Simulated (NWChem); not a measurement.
# C2H10BP; SMILES of its parts B(C)C.P

```xyz
14

B      0.4492     0.5781     0.0000
H      1.6741     0.4225     0.0000
C     -0.1228     1.2111     1.3751
H      0.2082     2.2631     1.4266
H      0.2458     0.7272     2.2955
H     -1.2257     1.2320     1.4255
C     -0.1228     1.2111    -1.3751
H      0.2082     2.2631    -1.4266
H     -1.2257     1.2320    -1.4255
H      0.2458     0.7272    -2.2955
P     -0.0275    -1.3511     0.0000
H      0.4480    -2.1304    -1.0840
H     -1.3874    -1.7640     0.0000
H      0.4480    -2.1304     1.0840
```
Atoms are numbered in this order, from 1.

Results from NWChem. Medium grid unless said otherwise, to which SCAN and Minnesota functionals are sensitive. Coordinates come from a PBE0/def2-SVP optimisation. No frequency run checked for a minimum. B3LYP is NWChem's, with the RPA form of VWN correlation.

Q: Order these by “dipole (D)”, lowest first: B97-2/def2-SVP; M05-2X/def2-SVP; r2SCAN0/def2-SVP; LDA (Slater exchange, PW92)/def2-SVP.

A: LDA (Slater exchange, PW92)/def2-SVP (3.56), B97-2/def2-SVP (3.69), r2SCAN0/def2-SVP (3.75), M05-2X/def2-SVP (3.81)
